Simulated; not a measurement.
One start relaxed at several levels (unnamed code in def2-TZVP with def2 ECPs; no orbitals frozen; the program runs unrestricted): NbH3, multiplicity 3.

```xyz
4

Nb    -0.0262     0.0093     0.0088
H      1.9374     0.0473     0.0066
H     -0.9788     1.6438     0.0090
H     -0.9324    -1.7004    -0.0244
```
Charge 0, spin multiplicity 3.

CCSD(T) started from a stationary point reached with PBE0/def2-TZVP with def2 ECPs. The start has about Cs symmetry, which a relaxation tends to keep; saddle points are then followed down their imaginary modes, and whether a run stops on one can hang on numerical noise. Bonds are judged by distance (1.2 times the sum of covalent radii, 1.32 for bridging hydrogen, 1.5 where pieces are held stiffly; atoms across a flat four-ring of two O, N, S or halogen bridges, and doubly bridged s-block atoms, are not joined).

The multiplicity alone is fixed; the levels may sit in different spatial states.

```json
[
 {"level": "PBE", "first stationary point": "first-order saddle, 169i cm⁻¹", "lowering from it (kcal/mol)": "0.2", "final structure": "same bonds, pyramidal, angles summing to 348°", "point group": "Cs", "Nb–H bonds (Å)": "1.771 to 1.786", "lowest mode (cm⁻¹)": "222", "rough cost (core-s, shared machine)": "100"},
 {"level": "r2SCAN", "first stationary point": "minimum", "lowering from it (kcal/mol)": "0.0", "final structure": "same bonds, pyramidal, angles summing to 354°", "point group": "Cs", "Nb–H bonds (Å)": "1.770 to 1.785", "lowest mode (cm⁻¹)": "185", "rough cost (core-s, shared machine)": "200"},
 {"level": "B3LYP (VWN5)", "first stationary point": "first-order saddle, 90i cm⁻¹", "lowering from it (kcal/mol)": "0.0", "final structure": "same bonds, slightly pyramidal", "point group": "Cs", "Nb–H bonds (Å)": "1.775 to 1.796", "lowest mode (cm⁻¹)": "103", "rough cost (core-s, shared machine)": "100"},
 {"level": "PBE0", "first stationary point": "minimum", "lowering from it (kcal/mol)": "0.0", "final structure": "same bonds, pyramidal, angles summing to 353°", "point group": "Cs", "Nb–H bonds (Å)": "1.769 to 1.783", "lowest mode (cm⁻¹)": "184", "rough cost (core-s, shared machine)": "100"},
 {"level": "CCSD(T)", "first stationary point": "not tested (no Hessian)", "lowering from it (kcal/mol)": "0.0", "final structure": "same bonds, slightly pyramidal", "point group": "C3v", "Nb–H bonds (Å)": "1.788", "lowest mode (cm⁻¹)": "-", "rough cost (core-s, shared machine)": "1000 (from a pre-relaxed start)"}
]
```

Spin–orbit coupling is left out, which matters for heavy atoms.
PBE, r2SCAN, B3LYP (VWN5), PBE0: No other multiplicity that converged ends lower.
PBE, B3LYP (VWN5): At the end point <S²> = 2.01.
r2SCAN, PBE0: At the end point <S²> = 2.02.
CCSD(T): At the end point <S²> of the reference = 2.03.
CCSD(T): Frozen orbitals beyond the core potentials: 0.
